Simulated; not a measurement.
Minus the highest occupied eigenvalue as an estimate of the ionisation energy, Ta40+ to Ta59+. The LB94 potential has the -1/r tail that LDA and GGA lack but no energy functional. All-electron calculation, Dirac Kohn-Sham, LB94 model potential, spin-unpolarised, spherical densities, finite nucleus; open shells fill j = l - 1/2 first; Fermi nuclear charge, rms radius 5.3507 fm. Program: a radial shooting solver on a logarithmic mesh with Libxc functionals.

| species | configuration | HOMO | -e(HOMO) (eV) | <r> (bohr) | IE, NIST (eV) | kind |
|---|---|---|---|---|---|---|
| Ta40+ | [Ar] 3d10 4s2 4p3 | 4p3/2 | 1915.5 | 0.422 | 1910 | theory |
| Ta41+ | [Ar] 3d10 4s2 4p2 | 4p1/2 | 2065.4 | 0.400 | 2053 | theory |
| Ta42+ | [Ar] 3d10 4s2 4p1 | 4p1/2 | 2124.6 | 0.397 | 2113 | theory |
| Ta43+ | [Ar] 3d10 4s2 | 4s1/2 | 2276.4 | 0.399 | 2254 | theory |
| Ta44+ | [Ar] 3d10 4s1 | 4s1/2 | 2336.5 | 0.396 | 2315 | semi-emp. |
| Ta45+ | [Ar] 3d10 | 3d5/2 | 3875.1 | 0.182 | 3899 | exp. |
| Ta46+ | [Ar] 3d9 | 3d5/2 | 4001.1 | 0.180 | 4014 | theory |
| Ta47+ | [Ar] 3d8 | 3d5/2 | 4128.5 | 0.179 | 4143 | theory |
| Ta48+ | [Ar] 3d7 | 3d5/2 | 4257.5 | 0.177 | 4278 | theory |
| Ta49+ | [Ar] 3d6 | 3d5/2 | 4387.9 | 0.176 | 4410 | theory |
| Ta50+ | [Ar] 3d5 | 3d5/2 | 4519.9 | 0.174 | 4537 | theory |
| Ta51+ | [Ar] 3d4 | 3d3/2 | 4725.4 | 0.169 | 4745 | theory |
| Ta52+ | [Ar] 3d3 | 3d3/2 | 4863.0 | 0.168 | 4877 | theory |
| Ta53+ | [Ar] 3d2 | 3d3/2 | 5002.1 | 0.166 | 5024 | theory |
| Ta54+ | [Ar] 3d1 | 3d3/2 | 5142.6 | 0.165 | 5159 | theory |
| Ta55+ | [Ar] | 3p3/2 | 5533.2 | 0.191 | 5537 | theory |
| Ta56+ | [Ne] 3s2 3p5 | 3p3/2 | 5656.3 | 0.190 | 5655 | theory |
| Ta57+ | [Ne] 3s2 3p4 | 3p3/2 | 5780.2 | 0.189 | 5785 | theory |
| Ta58+ | [Ne] 3s2 3p3 | 3p3/2 | 5905.0 | 0.188 | 5907 | theory |
| Ta59+ | [Ne] 3s2 3p2 | 3p1/2 | 6379.3 | 0.176 | 6364 | theory |

Reference values: NIST Atomic Spectra Database (exp. = measured, semi-emp. = semi-empirical, theory = theoretical value adopted there). Spin polarisation and multiplet splitting are left out.

Beside tabulated values, note that spin-unpolarised runs miss the spin-polarisation part of the exchange energy of open shells.

Run times: 20 timed runs behind this needed 0.04 to 0.07 s of wall time each (median 0.05 s), on one thread (processor not recorded).
